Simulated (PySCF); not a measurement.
## Finite-field polarisability of O²⁺ (oxygen, charge +2)

[He] 2s2 2p2, high-spin 3P determinant. Calculation: PySCF 2.14, in dyall-av3z (15s9p3d2f, 71 functions); scalar relativity by spin-free X2C-1e. Frozen: 1s2. Energy changes in a uniform field (μhartree):

```
axis  F (au)        HF       MP2      CCSD   CCSD(T)
   x    0.01   -95.690   -87.491   -87.241   -87.245
   x    0.02  -382.738  -350.004  -348.977  -348.990
   y   0.011  -105.180   -99.919   -98.431   -98.396
   y   0.022  -420.701  -399.682  -393.722  -393.580
```

By symmetry the remaining axis equals y.

(1) Derive α along x at CCSD(T) from the two fields.

(2) And the mean polarisability at each level?

## Answers

(1) With ΔE = −αF²/2 − γF⁴/24, α = −(16 ΔE(F) − ΔE(2F))/(6F²) = 1.745 bohr³.

(2) The components xx, yy, zz at CCSD(T) are 1.745, 1.626, 1.626, the third axis being equal by symmetry to one of the two computed. Means: HF 1.797, MP2 1.684, CCSD 1.666, CCSD(T) 1.666 bohr³.
